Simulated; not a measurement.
The hassium ion Hs3+, configuration [Rn] 5f13.5 6d3.5 7s1 7p1 (fractional occupations, a model configuration).

Calculated with a radial shooting solver on a logarithmic mesh with Libxc functionals: scalar-relativistic Kohn-Sham, PBEsol, spin-polarised, spherical densities, finite nucleus; open shells are filled with parallel spins first (spin-orbit coupling, left out, can overturn this in heavy ions); Fermi nuclear charge, rms radius 5.97 fm (estimated from 0.836 A^(1/3) + 0.57 fm).

Energy parts (Ry):
part                        energy
total                  -85024.8478
kinetic                109183.1226
electron-nucleus      -223317.4058
Hartree                 30360.6249
exchange-correlation    -1251.1896

Orbitals (lengths in bohr, moments of r in powers of bohr; <r^-3> diverges for s and p1/2; r(90%) holds 90 % of the orbital's charge):
| orbital | occ. | eigenvalue (Ry) | <r^-3> | r(90%) | <r> |
|---|---|---|---|---|---|
| 1s up | 1 | -12796.94 | - | 0.0199 | 0.01051 |
| 1s down | 1 | -12796.94 | - | 0.0199 | 0.01051 |
| 2s up | 1 | -2561.212 | - | 0.0696 | 0.04410 |
| 2s down | 1 | -2561.201 | - | 0.0696 | 0.04410 |
| 2p up | 3 | -1974.574 | 97400 | 0.0717 | 0.04359 |
| 2p down | 3 | -1974.564 | 97400 | 0.0717 | 0.04359 |
| 3s up | 1 | -681.1669 | - | 0.169 | 0.1147 |
| 3s down | 1 | -681.1537 | - | 0.169 | 0.1147 |
| 3p up | 3 | -523.7285 | 25220 | 0.185 | 0.1232 |
| 3p down | 3 | -523.7144 | 25220 | 0.185 | 0.1232 |
| 3d up | 5 | -420.4029 | 2337 | 0.175 | 0.1133 |
| 3d down | 5 | -420.3878 | 2337 | 0.175 | 0.1133 |
| 4s up | 1 | -192.1984 | - | 0.350 | 0.2450 |
| 4s down | 1 | -192.1834 | - | 0.350 | 0.2450 |
| 4p up | 3 | -141.1590 | 7198 | 0.392 | 0.2720 |
| 4p down | 3 | -141.1452 | 7197 | 0.392 | 0.2720 |
| 4d up | 5 | -101.8088 | 625.5 | 0.413 | 0.2808 |
| 4d down | 5 | -101.7930 | 625.5 | 0.413 | 0.2808 |
| 4f up | 7 | -64.14506 | 146.4 | 0.408 | 0.2679 |
| 4f down | 7 | -64.12698 | 146.4 | 0.408 | 0.2679 |
| 5s up | 1 | -49.87459 | - | 0.685 | 0.4872 |
| 5s down | 1 | -49.83132 | - | 0.685 | 0.4872 |
| 5p up | 3 | -33.06090 | 1996 | 0.793 | 0.5597 |
| 5p down | 3 | -33.01466 | 1997 | 0.793 | 0.5596 |
| 5d up | 5 | -18.99486 | 150.7 | 0.918 | 0.6359 |
| 5d down | 5 | -18.94513 | 150.8 | 0.917 | 0.6355 |
| 6s up | 1 | -10.56379 | - | 1.44 | 1.019 |
| 6s down | 1 | -10.45376 | - | 1.43 | 1.014 |
| 6p up | 3 | -6.25371 | 370.5 | 1.81 | 1.267 |
| 5f up | 7 | -6.07950 | 23.75 | 1.21 | 0.7940 |
| 6p down | 3 | -6.07497 | 381.8 | 1.78 | 1.254 |
| 5f down | 6.5 | -6.00768 | 23.95 | 1.20 | 0.7893 |
| 6d up | 3.5 | -2.89050 | 17.37 | 2.55 | 1.743 |
| 7s up | 1 | -2.74821 | - | 3.22 | 2.292 |
| 6d down | 0 | -2.63072 | 18.18 | 2.54 | 1.727 |
| 7s down | 0 | -2.46705 | - | 3.25 | 2.307 |
| 7p up | 1 | -1.81278 | 65.58 | 4.14 | 2.930 |

The highest occupied level is 7p up at -24.664 eV. The configuration is held as typed, so some empty levels lie below it. The electron density at the nucleus is 2.816e+07 e/bohr^3 (large components only). The density falls to 0.001 e/bohr^3 at r = 4.11 bohr. The spin density at the nucleus is 1499 e/bohr^3 (1s 3, 2s -7, 3s -3, 4s 10, 5s -15, 6s -125, 7s 1637).

Time and hardware: the calculation behind this took 0.43 s on one thread (processor not recorded).
